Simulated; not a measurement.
Consider the formal exchange of groups at a W–N bond: `[NH2][W](=[O])(=[O])[Cl]` + CH₄ → `[CH3][W](=[O])(=[O])[Cl]` + NH₃.

Gas-phase electronic energies from the program, PBE0-D4/def2-TZVP geometries. CBS: MP2 limit from def2 TZ/QZ plus the TZ coupled-cluster correction, frozen cores. This one scheme is used for every species. Functionals use def2-TZVPP. HSE06 is defined as in plane-wave codes. Elements past krypton have def2 core potentials. For W outer-core shells are correlated without core-valence functions, which leaves a few kJ/mol of doubt a bond. One conformer a species, not always the lowest.

Is it downhill or uphill in electronic energy at CCSD(T)/CBS, and by how much? (An estimate is asked.)

The program gave: Uphill: ΔE = +88.0 kJ/mol.

What do these levels give: PBE-D4, HSE06-D4, r2SCAN, SCS-MP2/def2-QZVPP, HF/CBS(def2), MP2/CBS(def2)? (Best estimate.)

The program gave: PBE-D4 92.4, HSE06-D4 91.3, r2SCAN 95.7, SCS-MP2/def2-QZVPP 90.1, HF/CBS(def2) 94.7, MP2/CBS(def2) 89.1 kJ/mol.

What do rigid-rotor, harmonic-oscillator terms from PBE0-D4/def2-TZVP frequencies (298.15 K, 1 bar) make of the CCSD(T)/CBS value? (An estimate is asked.)

The calculation gave: ΔZPE = -1.4 kJ/mol, ΔH = +87.8 kJ/mol, ΔS = 16 J/(mol·K), ΔG = +82.9 kJ/mol.

Largest T1 diagnostic among the species: 0.023, so the coupled-cluster value is less sure than usual.

Leaving LDA and LC-ωPBE aside and taking each functional with its dispersion term where it has one, the values, not all of them listed here, spread over 7.4 kJ/mol, from PBE-QIDH to CAM-B3LYP-D4. In def2-TZVPP, CCSD(T) changes the Hartree–Fock value by −7.1 kJ/mol (the triples alone add +0.7 kJ/mol) and MP2 changes it by −6.0 kJ/mol.

Wall-clock times of runs on species here (4 to 8 atoms): PBE0-D4/def2-TZVPP single point (4 runs), 0.25 to 5.5 s each; LC-wPBE/def2-TZVPP single point (3 runs), 0.75 to 4.6 s each; PBE0-D4/def2-TZVP relaxation (4 runs), 0.85 to 75 s each; PBE0-D4/def2-TZVP vibrational analysis (4 runs), 1.7 s to 3.2 min each. They ran on 2 to 4 threads of various AMD EPYC, Arm Neoverse and Intel Xeon processors (where recorded). Some hosts were shared with other jobs. The program was a development build.
